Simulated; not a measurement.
Results at the PBE0-D4/def2-TZVP geometry: LUMO energy (PBE/def2-TZVPP) -2.05 eV; HOMO energy (ωB97M-V/def2-TZVPP) -9.10 eV; size of the dipole moment (B3LYP/def2-TZVPP) 1.32 D.

Each molecule was computed in one conformer, which needn't be the lowest.

(1) Which molecule gave them?
A. `C[Se][Ti]([F])([N](C)C)[N](C)C`
B. `CC(C)[NH][Ti]([Cl])([Cl])[Cl]`
C. `[SiH3][O][Ti]([Cl])([O][SiH3])[O][SiH3]`
D. `CC(C)[NH][Ti]([OH])([OH])[OH]`

Results:

(1) D. The others give `[SiH3][O][Ti]([Cl])([O][SiH3])[O][SiH3]`: -2.99, -11.10, 2.06; `C[Se][Ti]([F])([N](C)C)[N](C)C`: -2.23, -8.17, 2.96; `CC(C)[NH][Ti]([Cl])([Cl])[Cl]`: -3.89, -10.09, 3.87.

B3LYP here is the variant with VWN-RPA as its local correlation; programs differ in this.

Wall-clock time of a run on species here: PBE0-D4/def2-TZVP vibrational analysis, 4.6 min. It ran on one NVIDIA H100 GPU, with 5 threads of AMD EPYC 7R13. Shared host and GPU; development build.
